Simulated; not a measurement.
# One elementary step

Start structure (CH4AlCl5Sn, closed shell), relaxed at PBE0-D4/def2-TZVP:

```
12
angstrom
Al -0.7670 -1.5473 0.5317
C -1.8503 -0.0335 0.0195
Cl -0.4123 -3.1373 -0.7831
Cl 0.0189 -1.7365 2.4629
Sn 1.8132 1.0047 -0.3789
H 1.2647 -0.6057 -0.2290
Cl 0.9301 1.9490 -2.2752
Cl 1.1601 2.2590 1.4252
Cl 4.0995 1.0586 -0.5264
H -2.9093 -0.2855 0.1357
H -1.6978 0.2359 -1.0287
H -1.6499 0.8385 0.6461
```

The step: CH₃AlCl₂ ([CH3][Al]([Cl])[Cl]) + SnHCl₃ ([Cl][SnH]([Cl])[Cl]) → CH₃Cl₃Sn ([CH3][Sn]([Cl])([Cl])[Cl]) + AlHCl₂ ([Cl][AlH][Cl]); bonds formed: Al1–H6, C2–Sn5; bonds broken: Al1–C2, Sn5–H6. Basis: def2-TZVPP and def2-QZVPP; cores frozen in the correlated methods. Filled d shells of the heavier atoms are correlated. Core potentials replace the inner electrons of the atoms past krypton. The def2 sets are not built for correlating such inner shells, so the correlated values are less sure here. Extrapolation: Hartree–Fock as exp(−7.88 √X), correlation as X^−2.97. Energies below are by CCSD(T) at an estimated basis limit (MP2 extrapolated from triple and quadruple zeta, plus CCSD(T) − MP2 in triple zeta).

**Question.** What are the electronic barrier and the energy of the step, from the start structure to the end structure? (To be estimated.)

**Answer.** The calculation gives: Barrier 0.725 eV; step energy 0.027 eV (uphill); reverse barrier, their difference, 0.698 eV. Barrier and step energy count from the start structure, the reverse barrier from the end structure.

The saddle point: One imaginary mode of 112i cm⁻¹.
```csv
pair,start (Å),saddle (Å),end (Å)
Al1–H6,2.36,1.72,1.56
C2–Sn5,3.83,2.48,2.12
Al1–C2,1.93,2.06,3.33
Sn5–H6,1.71,1.90,3.35
```

Zero-point energy (harmonic, PBE0-D4): ZPE is 1.357 eV at the start and 1.399 eV at the saddle, so the barrier goes from 0.725 to 0.766 eV.

The T1 diagnostic stays at or below 0.012.

Ligand swaps between two centres remove the fluorinated layer in thermal atomic layer etching, and scramble precursors in the gas phase.

Labels in which every atom is bracketed show which atoms are joined, not bond orders.

For scale, one of the runs: CCSD(T)/def2-TZVPP, 389 basis functions, launched by `dft run in.yaml --threads 4 --pin off --events-out ev --progress --plain --max-ram 66560MiB --backend cuda --devices 0, --max-vram 37GiB`. The run took 29 s on 4 CPU threads of an AMD EPYC 7R13 and a share of one NVIDIA H100 (shared host), with 1.6 GiB of host memory at its peak.
